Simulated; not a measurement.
Reactions of C$_{7}$H$_{14}$ (`C=CCCCCC`).

Gas-phase electronic energies from the program, PBE0-D4/def2-TZVP geometries. CCSD(T)/CBS is the MP2 limit (def2-TZVPP, def2-QZVPP) plus CCSD(T) − MP2 in def2-TZVPP, frozen cores. This one scheme is used for every species, atoms too. For atomizations the MP2-based limit and the directly extrapolated one differ by several kJ/mol either way, and by 10 to 25 for some Ge, Se and Sn compounds, so smaller differences from it don't rank the levels. DFT in def2-TZVPP. Open shells (•) are unrestricted, without spin–orbit coupling. Spin–orbit coupling would lower the free atoms: a little for C. def2 core potentials past Kr. For Te outer-core shells are correlated without core-valence functions, so the limit isn't a true one: a few kJ/mol of doubt a bond, and 10 to 20 or more in all where bonds break to atoms. One conformer a species, not always the lowest.

```tsv
reaction	MP2/CBS(def2) (kJ/mol)	r2SCAN-D4 (kJ/mol)
`C=CCCCCC` → `C1CCCCCC1`	-74	-68
`C=CCCCCC` → `C[C@@H]1CCC[C@@H]1C`	-87	-76
`C=CCCCCC` → `C=C(C)CC(C)C`	-22	-21
`C=CCCCCC` + `N=O` → `C=CN=O` + `CCCCC`	-29	-47
`C=CCCCCC` + H₂Te → `C=CC[TeH]` + `CCCC`	-19	-12
`C=CCCCCC` + HCl → `CCCCCCl` + `C=C`	25	21
`C=CCCCCC` + `CC(C)(C)O` → `CCCCOC(C)(C)C` + `C=CC`	39	27
`C=CCCCCC` + H–F → `C=CCF` + `CCCC`	60	29
`C=CCCCCC` → `CC1(C)CCCC1`	-94	-82
`C=CCCCCC` → 7 C• + 14 H•	8599	8541
```

Problem. Give the CCSD(T)/CBS values in the same order. (An estimate is asked.)

Solution. Computed: -66, -75, -18, -28, -13, 23, 34, 48, -81, 8520 kJ/mol.

Largest T1 diagnostic: 0.015, for `C=CN=O`.

Wall times of runs on species here (2 to 27 atoms): PBE0-D4/def2-TZVPP single point (19 runs), 0.15 to 6 s each on 2 to 4 threads, plus one NVIDIA H100 GPU for 8 of the runs; PBE0-D4/def2-TZVP vibrational analysis (10 runs), 1.2 s to 3.1 min each on 2 to 4 threads. They ran on various AMD EPYC, Arm Neoverse and Intel Xeon processors (where recorded). Some hosts and some GPUs were shared, so the times are rough. The program was a development build.
